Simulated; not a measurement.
C$_{2}$H$_{8}$AlClSi, SMILES `C[SiH2][AlH][CH2]Cl`. The species carries charge 0 and has multiplicity 1.

```csv
atom,x (Å),y (Å),z (Å)
C1,0.6066,-0.9691,-1.6500
Si2,0.5171,-1.4594,0.1684
Al3,-0.3427,0.3618,1.5594
C4,-1.1884,1.8653,0.6080
Cl5,0.5681,2.4475,0.6228
H6,-0.3863,-0.7238,-2.0343
H7,1.2443,-0.0920,-1.7817
H8,1.0129,-1.7815,-2.2563
H9,1.8730,-1.8855,0.6294
H10,-0.3531,-2.6691,0.3006
H11,-0.3201,0.4673,3.1421
H12,-1.7585,2.6291,1.1313
H13,-1.4731,1.8094,-0.4397
```

(1) List the harmonic frequencies (cm⁻¹, unscaled) at PBE0-D4/def2-TZVP. (Estimate.)

(2) Is this a minimum?

(3) Give the ideal-gas thermochemistry at 298.15 K and 1 bar (rigid rotor, harmonic oscillator; point group C1, symmetry number 1).

(4) And at 400, 500, 600, 800 and 1000 K?

(5) Rotational constants (cm⁻¹)?

Answers

(1) Computed: 35, 60, 103, 159, 179, 217, 364, 377, 471, 539, 577, 605, 657, 668, 696, 710, 878, 888, 932, 1052, 1096, 1271, 1418, 1454, 1454, 1918, 2169, 2180, 3050, 3120, 3134, 3138, 3203.

(2) Yes, all 33 modes are real.

(3) Zero-point energy 231.9 kJ/mol; H(298) − E = 258.5 kJ/mol; entropy 399.4 J/(mol·K), of which translation 168.8, rotation 119.3, vibration 111.3; G(298) − E = 139.4 kJ/mol. Modes under 100 cm⁻¹ are hindered rotations or soft bends, so the harmonic entropy is rough.

(4) 
```json
{"T (K)": "400", "H − E (kJ/mol)": "274.0", "S (J/mol/K)": "443.9", "G − E (kJ/mol)": "96.4"}
{"T (K)": "500", "H − E (kJ/mol)": "291.5", "S (J/mol/K)": "482.8", "G − E (kJ/mol)": "50.1"}
{"T (K)": "600", "H − E (kJ/mol)": "310.7", "S (J/mol/K)": "517.9", "G − E (kJ/mol)": "0.0"}
{"T (K)": "800", "H − E (kJ/mol)": "353.4", "S (J/mol/K)": "579.1", "G − E (kJ/mol)": "-109.9"}
{"T (K)": "1000", "H − E (kJ/mol)": "400.3", "S (J/mol/K)": "631.3", "G − E (kJ/mol)": "-231.1"}
```

(5) 0.12, 0.04346, 0.03734.

Wall times of runs on this molecule (13 atoms): PBE0-D4/def2-TZVP relaxation, 2.4 min; PBE0-D4/def2-TZVP vibrational analysis, 3.6 min. They ran on 4 threads of Arm Neoverse V2. The hosts were shared, and the program was a development build.
